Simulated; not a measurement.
Consider the formal exchange of groups at the Si–H bond: `NC(F)[SiH3]` + `C/C(F)=C(/C)Cl` → `NC(F)[SiH2]Cl` + `C/C=C(/C)F`.

Isolated molecules relaxed with PBE0-D4/def2-TZVP; ΔE leaves out vibrations. CCSD(T)/CBS adds triple-zeta CCSD(T) − MP2 to the extrapolated MP2 energy (def2 sets, frozen cores). Double bonds are as drawn, so ΔE can hold a change between cis and trans. Functionals use def2-TZVPP. B3LYP here is the variant with VWN-RPA as its local correlation; programs differ in this. One conformer a species, not always the lowest.

`NC(F)[SiH3]`:

```xyz
10

N    -0.721   -0.252    1.279
C    -0.685    0.053   -0.091
F    -1.234   -0.980   -0.904
Si    1.097    0.362   -0.689
H    -0.153   -1.049    1.530
H    -1.656   -0.362    1.647
H    -1.319    0.925   -0.278
H     1.944   -0.761   -0.206
H     1.593    1.640   -0.118
H     1.133    0.424   -2.170
```

`C/C(F)=C(/C)Cl`:

Cartesian coordinates in Å:
```
C -0.469 -1.905 0.065
C -0.257 -0.497 -0.323
F -0.688 -0.241 -1.577
C 0.275 0.515 0.357
C 0.437 1.904 -0.145
Cl 0.846 0.246 1.970
H 0.067 -2.566 -0.622
H -1.532 -2.154 -0.001
H -0.123 -2.089 1.079
H 1.491 2.194 -0.136
H -0.102 2.607 0.494
H 0.056 1.988 -1.162
```

`NC(F)[SiH2]Cl`:

Cartesian coordinates in Å:
```
N 1.118 0.303 -0.953
C 0.482 -0.520 -0.020
F 0.019 -1.752 -0.576
Si -1.070 0.282 0.723
Cl -0.522 1.837 1.945
H 0.520 0.618 -1.704
H 1.980 -0.075 -1.321
H 1.194 -0.807 0.758
H -1.901 0.817 -0.383
H -1.819 -0.704 1.531
```

`C/C=C(/C)F`:

Z-matrix (Å, degrees):
```
C
C 1 1.489
H 1 1.094 2 111.0
H 1 1.094 2 111.0 3 118.7
H 1 1.090 2 111.4 3 -120.7
C 2 1.324 1 125.5 3 120.7
H 2 1.085 1 118.4 3 -59.3
F 6 1.352 2 119.7 1 0.0
C 6 1.480 2 128.5 1 -180.0
H 9 1.089 6 110.6 2 0.0
H 9 1.094 6 110.5 2 120.6
H 9 1.094 6 110.5 2 -120.6
```

```csv
level,ΔE (kJ/mol),difference from CCSD(T)/CBS
PBE-D4,-147.5,10.1
r2SCAN-D4,-156.6,1.0
PBE0-D4,-154.1,3.5
B3LYP-D4,-155.1,2.5
ωB97X-V,-154.9,2.7
ωB97M-V,-157.9,-0.3
B2PLYP,-158.2,-0.6
PBE,-149.0,8.6
r2SCAN,-157.0,0.6
PBE0,-155.3,2.3
B3LYP,-157.7,-0.1
HF/def2-TZVPP,-173.1,-15.5
MP2/def2-TZVPP,-157.6,0.0
SCS-MP2/def2-TZVPP,-156.7,0.9
CCSD/def2-TZVPP,-158.9,-1.3
CCSD(T)/def2-TZVPP,-155.0,2.6
HF/def2-QZVPP,-173.5,-15.9
MP2/def2-QZVPP,-159.2,-1.6
SCS-MP2/def2-QZVPP,-158.7,-1.1
HF/CBS(def2),-173.5,-15.9
MP2/CBS(def2),-160.1,-2.5
CCSD/CBS(def2),-161.4,-3.8
CCSD(T)/CBS,-157.6,0
```

Largest T1 diagnostic among the species: 0.012.

In def2-TZVPP, CCSD(T) changes the Hartree–Fock value by +18.0 kJ/mol (the triples alone add +3.9 kJ/mol) and MP2 changes it by +15.4 kJ/mol. From PBE to PBE0 (25 % exact exchange), in def2-TZVPP and without D4, ΔE moves by −6.3 kJ/mol.

CCSD(T)/CBS has its own doubt, a few kJ/mol and more with outer-core shells, so smaller differences from it don't rank the levels.

Wall times of runs on species here (10 to 12 atoms): PBE-D4/def2-TZVPP single point (4 runs), 1.2 to 3.3 s each; B3LYP-D4/def2-TZVPP single point (4 runs), 1.9 to 6 s each; B97M-V/def2-TZVPP single point (2 runs), 3.2 to 12 s each; wB97M-V/def2-TZVPP single point (4 runs), 4.2 to 15 s each; PBE0-D4/def2-TZVP relaxation (4 runs), 8 to 48 s each; CCSD(T)/def2-TZVPP single point (4 runs), 39 s to 6.3 min each. They ran on 2 to 4 threads of Arm Neoverse V1 or Intel Xeon 6975P-C. The hosts were shared with other jobs. The program was a development build.
